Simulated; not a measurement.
The numbers below are computed, except where a source is named.
Q: Valence configurations of Po III. Level of theory: Dirac Kohn-Sham, PBE, spin-unpolarised, spherical densities, finite nucleus; open shells are shared between the two j in proportion to 2j + 1; Fermi nuclear charge, rms radius 5.5628 fm (a radial shooting solver on a logarithmic mesh with Libxc functionals). Order these by energy: [Xe] 4f12 5d9.5 6s2 6p4.5; [Hg] 6p2; [Xe] 4f13 5d10 6s2 6p3; [Xe] 4f13.5 5d10 6s2 6p2.5; [Xe] 4f12 5d10 6s2 6p4; [Xe] 4f14 5d8 6s2 6p4; [Xe] 4f14 5d9.5 6s2 6p2.5; [Xe] 4f14 5d9 6s2 6p3; [Xe] 4f13 5d9 6s2 6p4; [Xe] 4f14 5d10 6s1 6p3.

A: From the lowest, in eV above it: [Hg] 6p2 0.000; [Xe] 4f14 5d10 6s1 6p3 12.607; [Xe] 4f14 5d9.5 6s2 6p2.5 15.400; [Xe] 4f14 5d9 6s2 6p3 31.626; [Xe] 4f14 5d8 6s2 6p4 66.559; [Xe] 4f13.5 5d10 6s2 6p2.5 87.148; [Xe] 4f13 5d10 6s2 6p3 179.18; [Xe] 4f13 5d9 6s2 6p4 216.12; [Xe] 4f12 5d10 6s2 6p4 378.25; [Xe] 4f12 5d9.5 6s2 6p4.5 399.03. NIST lists [Hg] 6p2 as the ground configuration; this level of theory agrees among the configurations tried. The energies are those of spherical spin-averaged densities, not of single terms.

Time and hardware: 10 timed runs behind this took 0.27 to 0.3 s of wall time each (median 0.29 s), on one thread (processor not recorded).
